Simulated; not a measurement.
Results of a calculation; reference values are marked as such.
Species: Cu III. Configuration: [Ar] 3d7 4p2 (not the ground configuration). Code: a radial shooting solver on a logarithmic mesh with Libxc functionals. Model: non-relativistic Kohn-Sham, PBE, spin-unpolarised, spherical densities, point nucleus.

Normalised radial functions P(r) = r R(r), r in bohr:

r             1s       2s      3d
0.004423  1.1951   0.3651  0.0000
0.005805  1.5071   0.4597  0.0001
0.007559  1.8652   0.5676  0.0001
0.009922  2.2863   0.6926  0.0003
0.01292   2.7298   0.8206  0.0005
0.01696   3.1885   0.9447  0.0012
0.02208   3.5816   1.0336  0.0025
0.02898   3.8544   1.0552  0.0053
0.03774   3.9042   0.9613  0.0108
0.04954   3.6581   0.6938  0.0220
0.06451   3.1117   0.2346  0.0427
0.08467   2.3087  -0.4300  0.0816
0.1102    1.4647  -1.1665  0.1463
0.1447    0.7349  -1.8270  0.2530
0.1884    0.2852  -2.1493  0.4036
0.2473    0.0742  -2.0092  0.6037
0.3221    0.0126  -1.4843  0.8163
0.4227    0.0011  -0.8216  1.0030
0.5505    0.0000  -0.3344  1.0915
0.7225    0.0000  -0.0875  1.0431
0.9408    0.0000  -0.0145  0.8716
1.235     0.0000  -0.0012  0.6232
1.608     0.0000  0.0000  0.3809
2.111     0.0000  0.0000  0.1864
2.748     0.0000  0.0000  0.0716
3.607     0.0000  0.0000  0.0184
4.697     0.0000  0.0000  0.0031
6.166     0.0000   0.0000  0.0003
8.028     0.0000   0.0000  0.0000

1s: eigenvalue -8792.8 eV, 0 radial nodes, <r> = 0.0529 bohr, 90 % of the charge inside 0.0942 bohr. 2s: eigenvalue -1088.2 eV, 1 radial node at r = 0.0716 bohr, <r> = 0.239 bohr, 90 % of the charge inside 0.369 bohr. 3d: eigenvalue -47.489 eV, 0 radial nodes, <r> = 0.816 bohr, 90 % of the charge inside 1.37 bohr.

Cost: the run behind this took 0.08 s of wall time on one thread (processor not recorded).
